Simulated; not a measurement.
Consider the substitution at a C–B bond: `NCB(N)O` + `BO` → `BOCN` + `NBO`.

Isolated molecules relaxed with PBE0-D4/def2-TZVP; ΔE leaves out vibrations. CCSD(T)/CBS adds triple-zeta CCSD(T) − MP2 to the extrapolated MP2 energy (def2 sets, frozen cores). This one scheme is used for every species. Functionals use def2-TZVPP. One conformer a species, not always the lowest.

```
             level  ΔE (eV)
               PBE     0.50
CCSD(T)/def2-TZVPP     0.54
```

(1) What does CCSD(T)/CBS give? (Best estimate.)

Largest T1 diagnostic among the species: 0.014.

Results:

(1) The program gave: +0.56 eV. The listed levels differ from it by -0.06, -0.02 eV.

In def2-TZVPP, CCSD(T) changes the Hartree–Fock value by +0.15 eV (the triples alone add +0.00 eV) and MP2 changes it by +0.19 eV. The D4 term adds +0.04 eV with B3LYP and +0.02 eV with PBE0; it sums over pairs of atoms, weighted by their polarisabilities, and B3LYP, whose exchange is more repulsive, gets the larger term.

B3LYP here is the variant with VWN-RPA as its local correlation; programs differ in this.

CCSD(T)/CBS has its own doubt, a few kJ/mol and more with outer-core shells, so smaller differences from it don't rank the levels.

Wall-clock times of runs on species here (5 to 12 atoms): PBE0-D4/def2-TZVPP single point (4 runs), 0.65 to 3.1 s each on 2 to 4 threads; PBE0-D4/def2-TZVP vibrational analysis (3 runs), 13 s to 2 min each on 2 threads. The processor was Arm Neoverse V1 (where recorded). Some hosts were shared, so the times are rough. The program was a development build.
